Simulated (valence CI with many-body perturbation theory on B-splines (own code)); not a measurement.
# E1 line list for Fr⁵⁵⁺

Computed by valence CI with perturbative core correlation (CI+MBPT): four valence electrons over a frozen Dirac-Fock core [Ar] 3d10, a basis of 11 s, 11 p, 9 d, 7 f, 5 g, 2 h, 1 i functions for each j, with the one-electron correlation potential Σ1, the two-electron term Σ2, the three-electron term Σ3, Breit, model QED; selected CI, second order for the rest (own B-spline code, finite nucleus).

The last digits are not significant, and no measured levels were compared; by estimate large intervals hold to a few tenths of a per cent, small ones and those within an open d or f shell to about a per cent.

Lines 1 to 50 of 258 in falling wavelength, among levels below 879.73 eV, chosen from the strongest by gf and those to the six lowest levels. Wavelengths and rates use the calculated energies. Electric multipoles are in the length gauge, E1 and E2 with the static RPA response of the core. Weak lines are less certain than strong ones. Lines between different terms over intervals too small for the method are left out, as are lines whose strength nearly cancels. The highest levels of a list are the least certain.

Levels are named by their leading jj configuration (3d3/2^4 stands for four electrons in 3d with j = 3/2), which in mixed levels can hold well under half, so a name can repeat and another be missing. Letters in brackets count levels of one name in rising energy.

| λ vac (Å) | Upper | Lower | A (s⁻¹) | log gf | Branch % |
| --- | --- | --- | --- | --- | --- |
| 363.7 | (4s^2 4p3/2^2) J=2 | (4s^2 4p1/2 4d3/2) J=2 | 2.79e+05 | -4.56 | 0.1 |
| 148.2 | (4s^2 4p3/2^2) J=2 | (4s 4p1/2^2 4p3/2) J=1 | 4.66e+07 | -3.12 | 20.8 |
| 130.2 | (4s^2 4p3/2^2) J=0 | (4s 4p1/2^2 4p3/2) J=1 | 1.01e+08 | -3.59 | 41.8 |
| 121.6 | (4s^2 4p3/2^2) J=2 | (4s 4p1/2^2 4p3/2) J=2 | 5.40e+07 | -3.22 | 24.1 |
| 116.9 | (4s 4p1/2 4p3/2 4d3/2) J=3 [a] | (4s^2 4p3/2 4d3/2) J=2 | 6.98e+09 | -1.00 | 5.6 |
| 110.1 | (4s 4p1/2 4p3/2 4d5/2) J=4 [a] | (4s^2 4p3/2 4d5/2) J=4 | 4.87e+09 | -1.10 | 39.5 |
| 108.6 | (4s 4p1/2^2 4d3/2) J=2 | (4s^2 4p1/2 4d3/2) J=1 | 1.50e+10 | -0.88 | 15.4 |
| 108.5 | (4s 4p1/2 4p3/2 4d3/2) J=4 | (4s^2 4p3/2 4d3/2) J=3 | 1.66e+10 | -0.58 | 28.4 |
| 103.3 | (4s 4p1/2 4p3/2 4d5/2) J=4 [b] | (4s^2 4p3/2 4d5/2) J=3 | 7.97e+09 | -0.94 | 1.2 |
| 98.87 | (4s 4p1/2 4p3/2 4d3/2) J=2 [b] | (4s^2 4p3/2 4d3/2) J=2 | 1.82e+10 | -0.87 | 1.0 |
| 98.80 | (4s 4p1/2 4p3/2 4d5/2) J=5 | (4s^2 4p3/2 4d5/2) J=4 | 2.49e+10 | -0.40 | 100.0 |
| 98.14 | (4s 4p1/2^2 4p3/2) J=2 | (4s^2 4p1/2 4p3/2) J=2 | 1.96e+10 | -0.85 | 46.5 |
| 97.43 | (4s 4p1/2 4p3/2 4d5/2) J=3 [a] | (4s^2 4p3/2 4d5/2) J=2 | 1.38e+10 | -0.86 | 1.6 |
| 97.36 | (4s 4p1/2^2 4f5/2) J=2 | (4s^2 4p1/2 4f5/2) J=2 | 1.08e+10 | -1.12 | 1.7 |
| 96.90 | (4s 4p1/2 4p3/2 4d3/2) J=1 [b] | (4s^2 4p3/2 4d3/2) J=0 | 1.69e+10 | -1.15 | 0.5 |
| 96.82 | (4s 4p1/2 4p3/2 4d5/2) J=4 [c] | (4s^2 4p3/2 4d5/2) J=3 | 1.70e+10 | -0.67 | 0.9 |
| 96.54 | (4s 4p1/2^2 4f5/2) J=3 | (4s^2 4p1/2 4f5/2) J=2 | 3.04e+10 | -0.53 | 6.4 |
| 96.45 | (4s 4p1/2 4p3/2^2) J=3 | (4s^2 4p3/2^2) J=2 | 2.35e+10 | -0.64 | 4.6 |
| 96.27 | (4s 4p1/2^2 4d5/2) J=3 | (4s^2 4p1/2 4d5/2) J=3 | 2.09e+10 | -0.69 | 3.9 |
| 96.17 | (4s 4p1/2 4p3/2 4d3/2) J=2 [c] | (4s^2 4p3/2 4d3/2) J=1 | 1.40e+10 | -1.01 | 0.3 |
| 96.07 | (4p1/2^2 4p3/2^2) J=2 | (4s 4p1/2 4p3/2^2) J=1 [b] | 1.00e+10 | -1.16 | 0.5 |
| 95.68 | (4s 4p1/2 4p3/2 4d3/2) J=3 [b] | (4s^2 4p3/2 4d3/2) J=2 | 9.04e+09 | -1.06 | 0.3 |
| 95.40 | (4s 4p1/2^2 4d5/2) J=3 | (4s^2 4p1/2 4d5/2) J=2 | 2.93e+10 | -0.55 | 5.4 |
| 94.73 | (4p1/2^2 4p3/2^2) J=2 | (4s 4p1/2 4p3/2^2) J=2 [b] | 2.17e+10 | -0.83 | 1.0 |
| 94.64 | (4s 4p1/2 4p3/2 4d3/2) J=1 [c] | (4s^2 4p3/2 4d3/2) J=1 | 2.85e+10 | -0.94 | 0.9 |
| 94.20 | (4s 4p1/2^2 4f7/2) J=4 | (4s^2 4p1/2 4f7/2) J=4 | 2.39e+10 | -0.54 | 7.3 |
| 94.14 | (4s 4p1/2^2 4p3/2) J=2 | (4s^2 4p1/2 4p3/2) J=1 | 2.26e+10 | -0.82 | 53.5 |
| 94.00 | (4s 4p1/2^2 4f7/2) J=4 | (4s^2 4p1/2 4f7/2) J=3 | 3.95e+10 | -0.33 | 12.0 |
| 93.78 | (4s 4p1/2 4p3/2 4d3/2) J=3 [c] | (4s^2 4p3/2 4d3/2) J=3 | 2.67e+10 | -0.61 | 0.9 |
| 93.43 | (4s 4p1/2 4p3/2 4d5/2) J=1 [c] | (4s^2 4p3/2 4d5/2) J=1 | 2.60e+10 | -0.99 | 1.6 |
| 93.30 | (4s 4p1/2 4p3/2 4d5/2) J=3 [b] | (4s^2 4p3/2 4d5/2) J=2 | 1.39e+10 | -0.90 | 1.2 |
| 93.06 | (4s 4p1/2^2 4d3/2) J=1 | (4s^2 4p1/2 4d3/2) J=2 | 4.57e+10 | -0.75 | 46.8 |
| 93.02 | (4s 4p1/2 4p3/2 4d5/2) J=1 [a] | (4s^2 4p3/2 4d5/2) J=2 | 1.94e+10 | -1.12 | 1.9 |
| 92.70 | (4s 4p1/2 4p3/2^2) J=1 [a] | (4s^2 4p3/2^2) J=0 | 1.95e+10 | -1.12 | 1.1 |
| 92.35 | (4s 4p1/2 4p3/2 4d5/2) J=2 [c] | (4s^2 4p3/2 4d5/2) J=1 | 3.10e+10 | -0.70 | 1.4 |
| 91.83 | (4s 4p1/2^2 4f5/2) J=2 | (4s^2 4p1/2 4f5/2) J=3 | 4.63e+10 | -0.53 | 7.1 |
| 91.32 | (4s 4p1/2^2 4f7/2) J=3 | (4s^2 4p1/2 4f7/2) J=4 | 4.62e+10 | -0.39 | 12.6 |
| 91.14 | (4s 4p1/2^2 4f7/2) J=3 | (4s^2 4p1/2 4f7/2) J=3 | 1.49e+10 | -0.89 | 4.1 |
| 91.10 | (4s 4p1/2^2 4f5/2) J=3 | (4s^2 4p1/2 4f5/2) J=3 | 2.82e+10 | -0.61 | 5.9 |
| 90.97 | (4s 4p1/2 4p3/2 4d5/2) J=2 [b] | (4s^2 4p3/2 4d5/2) J=2 | 2.61e+10 | -0.79 | 2.7 |
| 89.78 | (4s 4p1/2^2 4d3/2) J=2 | (4s^2 4p1/2 4d3/2) J=2 | 3.27e+10 | -0.70 | 33.5 |
| 89.27 | (4s 4p1/2^2 4d5/2) J=2 | (4s^2 4p1/2 4d5/2) J=3 | 5.06e+10 | -0.52 | 8.9 |
| 88.61 | (4s 4p1/2 4p3/2 4d5/2) J=3 [d] | (4s^2 4p3/2 4d5/2) J=3 | 3.00e+10 | -0.61 | 1.2 |
| 88.53 | (4s 4p1/2^2 4d5/2) J=2 | (4s^2 4p1/2 4d5/2) J=2 | 1.38e+10 | -1.09 | 2.4 |
| 87.22 | (4s 4p1/2 4p3/2 4d5/2) J=4 [b] | (4s^2 4p3/2 4d5/2) J=4 | 1.64e+10 | -0.77 | 2.5 |
| 86.96 | (4s 4p1/2 4p3/2 4d5/2) J=2 [d] | (4s^2 4p3/2 4d5/2) J=3 | 4.02e+10 | -0.64 | 1.2 |
| 86.77 | (4p1/2^2 4p3/2^2) J=0 | (4s 4p1/2 4p3/2^2) J=1 [a] | 8.32e+10 | -1.03 | 4.2 |
| 85.69 | (4s 4p1/2^2 4p3/2) J=1 | (4s^2 4p1/2 4p3/2) J=2 | 6.42e+10 | -0.67 | 4.6 |
| 85.30 | (4s 4p1/2 4p3/2^2) J=1 [a] | (4s^2 4p3/2^2) J=2 | 2.16e+10 | -1.15 | 1.2 |
| 84.18 | (4s 4p1/2 4p3/2^2) J=2 [b] | (4s^2 4p3/2^2) J=2 | 3.74e+10 | -0.70 | 1.5 |

The calculation behind this took 3.3 min on one thread of Arm Neoverse V1. The host was shared with other jobs, which can slow a run.
